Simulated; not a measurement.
Ionisation ladder of radon, from Rn XLV to Rn LXVI. Each ion is in the ground configuration listed by NIST, and IE = E(next ion) - E(this ion). Method: Dirac Kohn-Sham, relativistic LDA (MacDonald-Vosko exchange, VWN5 correlation), spin-unpolarised, spherical densities, finite nucleus; open shells fill j = l - 1/2 first; Fermi nuclear charge, rms radius 5.6915 fm; computed with a radial shooting solver on a logarithmic mesh with Libxc functionals.

species        configuration  IE, Delta-SCF (eV)  -e(HOMO) (eV)   HOMO  <r> HOMO (bohr)  IE, NIST (eV)       kind  error (eV)
Rn XLV              [Kr] 4d6              2292.5         2259.4  4d5/2            0.347           2293     theory        -0.5
Rn XLVI             [Kr] 4d5              2359.1         2325.7  4d5/2            0.344           2357     theory        +2.1
Rn XLVII            [Kr] 4d4              2469.1         2434.8  4d3/2            0.336           2467     theory        +2.1
Rn XLVIII           [Kr] 4d3              2538.1         2503.5  4d3/2            0.333           2535     theory        +3.1
Rn XLIX             [Kr] 4d2              2607.6         2572.7  4d3/2            0.331           2606     theory        +1.6
Rn L                [Kr] 4d1              2677.7         2642.5  4d3/2            0.329           2674     theory        +3.7
Rn LI                   [Kr]              2944.9         2911.0  4p3/2            0.341           2944     theory        +0.9
Rn LII     [Ar] 3d10 4s2 4p5              3012.8         2978.8  4p3/2            0.340           3010     theory        +2.8
Rn LIII    [Ar] 3d10 4s2 4p4              3081.0         3046.9  4p3/2            0.338           3082     theory        -1.0
Rn LIV     [Ar] 3d10 4s2 4p3              3149.3         3115.1  4p3/2            0.336           3149     theory        +0.3
Rn LV      [Ar] 3d10 4s2 4p2              3441.0         3404.1  4p1/2            0.313           3433     theory        +8.0
Rn LVI     [Ar] 3d10 4s2 4p1              3514.6         3477.8  4p1/2            0.311           3510     theory        +4.6
Rn LVII        [Ar] 3d10 4s2              3710.7         3675.0  4s1/2            0.315           3699     theory       +11.7
Rn LVIII       [Ar] 3d10 4s1              3781.1         3746.3  4s1/2            0.314           3777  semi-emp.        +4.1
Rn LIX             [Ar] 3d10              6163.4         6085.5  3d5/2            0.147           6169     theory        -5.6
Rn LX               [Ar] 3d9              6320.3         6241.6  3d5/2            0.147           6318     theory        +2.3
Rn LXI              [Ar] 3d8              6478.7         6399.3  3d5/2            0.146           6476     theory        +2.7
Rn LXII             [Ar] 3d7              6638.6         6558.4  3d5/2            0.145           6646     theory        -7.4
Rn LXIII            [Ar] 3d6              6799.8         6718.9  3d5/2            0.144           6807     theory        -7.2
Rn LXIV             [Ar] 3d5              6962.5         6880.9  3d5/2            0.143           6964     theory        -1.5
Rn LXV              [Ar] 3d4              7282.4         7197.7  3d3/2            0.137           7283     theory        -0.6
Rn LXVI             [Ar] 3d3              7452.8         7367.3  3d3/2            0.137           7450     theory        +2.8

Reference values: NIST Atomic Spectra Database (exp. = measured, semi-emp. = semi-empirical, theory = theoretical value adopted there). The ionisation energy per charge of the ion left behind rises most, in proportion, at Rn LIX ([Ar] 3d10), from 65.191 to 104.46 eV. Spin polarisation and multiplet splitting are left out, so open shells lie too high by an amount that depends on their filling.

Beside tabulated values, note that spin-unpolarised runs miss the spin-polarisation part of the exchange energy of open shells.

Time and hardware: 23 timed runs behind this took 0.07 to 0.11 s of wall time each (median 0.09 s), on one thread (processor not recorded).
